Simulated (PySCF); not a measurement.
Intended: C₆H₁₂O₂Si (SMILES C=CC(=O)O[Si](C)(C)C), singlet, at a GFN2-xTB geometry, BLYP/STO-3G (PySCF).

PySCF was given this input:
```python
from pyscf import gto, scf, dft

mol = gto.Mole()
mol.atom = '''
C     3.29317671   -0.04795943   -0.29807079
C     2.59954963   -0.64158893    0.66205982
C     1.12296510   -0.58980606    0.75070307
O     0.49904034   -1.13395576    1.62947223
O     0.54767623    0.10548990   -0.21821987
Si   -1.11343631    0.33479046   -0.37273199
C    -1.16670082    1.39737402   -1.94611805
C    -1.77083648    1.26522252    1.15014823
C    -1.96801907   -1.34788894   -0.60793679
H     2.79711380    0.51146999   -1.07393570
H     4.36820603   -0.10030812   -0.34083557
H     3.07090419   -1.20862969    1.45200899
H    -2.19184244    1.64418251
H    -0.62477633    2.32922120   -1.81952034
H    -0.73425531    0.87837927   -2.79563769
H    -1.62004897    0.67712069    2.05082039
H    -2.83207756    1.47489184    1.06343873
H    -1.25696945    2.21345120    1.28665470
H    -1.56579707   -1.87920715   -1.46686019
H    -3.03663367   -1.23593528   -0.76038877
H    -1.82025780   -1.97609515    0.26575340
'''
mol.basis = 'sto-3g'
mol.charge = 0
mol.spin = 0
mol.verbose = 4
mol.build()

mf = dft.RKS(mol)
mf.xc = 'blyp'
mf.kernel()
```

It wrote (shortened):

```
Traceback (most recent call last):
  File "input.py", line 31, in <module>
  File "site-packages/pyscf/gto/mole.py", line 2558, in build
  File "site-packages/pyscf/gto/mole.py", line 394, in format_atom
  File "site-packages/pyscf/gto/mole.py", line 394, in <listcomp>
  File "site-packages/pyscf/gto/mole.py", line 372, in str2atm
ValueError: Coordinates error in H    -2.19184244    1.64418251
```

Task: Why isn't this the intended calculation, and what should change?

Result: The z coordinate of atom 13 was lost. The program stops before any SCF cycle: `ValueError: Coordinates error in H    -2.19184244    1.64418251`. Mend: give three coordinates.
```diff
 mol.atom = '''
-C     3.29317671   -0.04795943   -0.29807079
-C     2.59954963   -0.64158893    0.66205982
-C     1.12296510   -0.58980606    0.75070307
-O     0.49904034   -1.13395576    1.62947223
-O     0.54767623    0.10548990   -0.21821987
-Si   -1.11343631    0.33479046   -0.37273199
-C    -1.16670082    1.39737402   -1.94611805
-C    -1.77083648    1.26522252    1.15014823
-C    -1.96801907   -1.34788894   -0.60793679
-H     2.79711380    0.51146999   -1.07393570
-H     4.36820603   -0.10030812   -0.34083557
-H     3.07090419   -1.20862969    1.45200899
-H    -2.19184244    1.64418251
-H    -0.62477633    2.32922120   -1.81952034
-H    -0.73425531    0.87837927   -2.79563769
-H    -1.62004897    0.67712069    2.05082039
-H    -2.83207756    1.47489184    1.06343873
-H    -1.25696945    2.21345120    1.28665470
-H    -1.56579707   -1.87920715   -1.46686019
-H    -3.03663367   -1.23593528   -0.76038877
-H    -1.82025780   -1.97609515    0.26575340
+    C     3.293177   -0.047959   -0.298071
+    C     2.599550   -0.641589    0.662060
+    C     1.122965   -0.589806    0.750703
+    O     0.499040   -1.133956    1.629472
+    O     0.547676    0.105490   -0.218220
+    Si   -1.113436    0.334790   -0.372732
+    C    -1.166701    1.397374   -1.946118
+    C    -1.770836    1.265223    1.150148
+    C    -1.968019   -1.347889   -0.607937
+    H     2.797114    0.511470   -1.073936
+    H     4.368206   -0.100308   -0.340836
+    H     3.070904   -1.208630    1.452009
+    H    -2.191842    1.644183   -2.197982
+    H    -0.624776    2.329221   -1.819520
+    H    -0.734255    0.878379   -2.795638
+    H    -1.620049    0.677121    2.050820
+    H    -2.832078    1.474892    1.063439
+    H    -1.256969    2.213451    1.286655
+    H    -1.565797   -1.879207   -1.466860
+    H    -3.036634   -1.235935   -0.760389
+    H    -1.820258   -1.976095    0.265753
 '''
```
The mended run converges to -667.31894 Eh.
